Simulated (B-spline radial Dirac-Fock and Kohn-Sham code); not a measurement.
## Fr²⁴⁺: scattering cross sections and density moments

System: Fr²⁴⁺, configuration [Kr] 4d10 4f14 5s2 5p1.

These are calculated numbers from a B-spline atomic structure program; the model is configuration-average Dirac-Fock orbitals.

- Sum of ⟨r⟩: 17.51 bohr
- Sum of ⟨r²⟩: 7.512 bohr²
- Sum of ⟨1/r⟩: 690.08 per bohr
- Langevin diamagnetic susceptibility: -5.95 × 10⁻⁶ cm³/mol
- Lamb shielding (α²/3)Σ⟨1/r⟩: 12250 ppm

Coherent scattering is the Thomson cross section weighted by f₀², without anomalous dispersion; incoherent scattering is Klein-Nishina weighted by S. The Lamb formula is the non-relativistic shielding expression. Electron correlation is left out.

```
hν (keV)  coherent (b)  incoherent (b)  incoherent per electron (b)
       5          2310           2.165                       0.0344
  8.0478          1929           4.441                       0.0705
 17.4793          1002           10.72                        0.170
      50         250.4           21.25                        0.337
     100         82.54           24.23                        0.385
     200         24.60           22.88                        0.363
     500         4.550           17.56                        0.279
    1000         1.198           13.11                        0.208
```

Incoherent scattering overtakes coherent scattering between 200 and 500 keV.
